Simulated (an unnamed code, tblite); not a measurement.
Cost and result up the ladder for [Co(H2O)4(acac)]2+ (C₅H₁₅CoO₆²⁺) (27 atoms). The state is a singlet with charge 2. Geometry: r2SCAN-D4/def2-SVP.

Cartesian coordinates in Å:
```
Co -0.741 0.663 -0.748
O -0.119 -0.270 -2.310
H -0.685 -0.987 -2.651
H 0.798 -0.601 -2.303
O -1.444 1.668 0.731
H -1.072 2.557 0.880
H -1.495 1.225 1.597
O 0.990 0.942 -0.229
C 1.647 0.169 0.580
C 3.028 0.635 0.904
C 1.127 -1.006 1.140
C -0.169 -1.489 0.912
C -0.634 -2.775 1.511
O -1.047 -0.891 0.166
H 3.709 -0.218 1.029
H 3.408 1.321 0.136
H 3.003 1.177 1.866
H 1.776 -1.585 1.799
H -0.163 -2.946 2.488
H -0.329 -3.605 0.847
H -1.727 -2.800 1.600
O -2.571 0.432 -1.454
H -3.183 1.189 -1.412
H -3.036 -0.309 -1.022
O -0.571 2.377 -1.714
H -0.843 2.410 -2.649
H 0.343 2.718 -1.691
```

The unnamed code on 2 threads of AMD EPYC 7R13 on a shared host and a share (18 GiB) of an NVIDIA H100 80GB HBM3; xTB runs through tblite. Times are rough, summed over both states, and most runs start from the orbitals of an earlier one. No level here is sound enough to serve as a yardstick. The other state is a quintet at its own geometry.

The 6-31G sets use Cartesian d functions. The xTB rows come from tblite. B3LYP takes the VWN-RPA correlation. HSE06 is defined as in plane-wave codes, on full-range PBE exchange. Correlated methods freeze 16 core orbitals; core or outer-core shells of Co are correlated, in sets that lack core-valence functions. Single mean-field runs in def2-TZVP are fitted with def2-universal-jkfit.

Run but left out: HF/6-31G (singlet: restricted singlet, unstable in another Hartree–Fock run and untested here); HF/def2-TZVP, MP2/def2-TZVP (singlet: restricted singlet, unstable towards broken spin symmetry).

Correlated methods converge slowly with the basis.

xTB has no spin-polarisation term.

| level | functions | wall time | quintet − singlet (eV) | remarks |
| --- | --- | --- | --- | --- |
| GFN2-xTB | 68 | – | 2.58 | – |
| GFN1-xTB | 83 | – | 2.68 | – |
| PBE0-D4/def2-TZVP (with forces) | 476 | 41 s | -0.44 | restricted SCF unstable in HF (singlet) |
| PBE-D4/def2-TZVP | 476 | 45 s | 0.35 | restricted SCF unstable in HF (singlet) |
| HSE06-D4/def2-TZVP | 476 | 46 s | -0.45 | restricted SCF unstable in HF (singlet) |
| r2SCAN-D4/def2-TZVP | 476 | 47 s | 0.04 | restricted SCF unstable in HF (singlet) |
| B3LYP-D4/6-31G | 158 | 55 s | -0.21 | restricted SCF unstable in HF (singlet) |
| ωB97M-V/def2-TZVP (with forces) | 476 | 61 s | -0.27 | restricted SCF unstable in HF (singlet) |
| RPA@PBE/def2-TZVP | 476 | 78 s | -0.24 | restricted SCF unstable in HF (singlet) |
